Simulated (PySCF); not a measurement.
B(F)2(Cl)(HOMe) (CH₄BClF₂O), SMILES CO.FB(F)Cl (of its parts, which are bonded in the computed structure), neutral, multiplicity 1.

Geometry optimised at B3LYP-D3(BJ)/def2-SVP.

Two levels are set side by side: TDDFT-PBE/def2-SVPD (PySCF) and TDDFT-LC-ωPBE/def2-SVPD (PySCF). Vertical, same geometry. The lowest singlet is HOMO→LUMO 100 % with PBE and HOMO→LUMO 55 %, HOMO→LUMO+2 24 % with the other functional; states are paired by order. Differences are taken from unrounded values.

| quantity | TDDFT-LC-ωPBE |
|---|---|
| lowest singlet excitation (eV) | 8.87 |
| lowest triplet excitation (TDA) (eV) | 8.58 |

What does TDDFT-PBE give, and how far is it from TDDFT-LC-ωPBE? (Estimate from the structure and the level; the computed values follow.)


| quantity | TDDFT-PBE | TDDFT-PBE minus TDDFT-LC-ωPBE |
|---|---|---|
| lowest singlet excitation (eV) | 5.91 | -2.96 |
| lowest triplet excitation (TDA) (eV) | 5.88 | -2.70 |

Functionals without exact exchange tend to place singlet excitations lower, as here. Differences between two approximate levels are no errors against the true value.

Rough cost on one machine, each run with all the roots and properties that it gave: TDDFT-LC-ωPBE against TDDFT-PBE about 7 times.
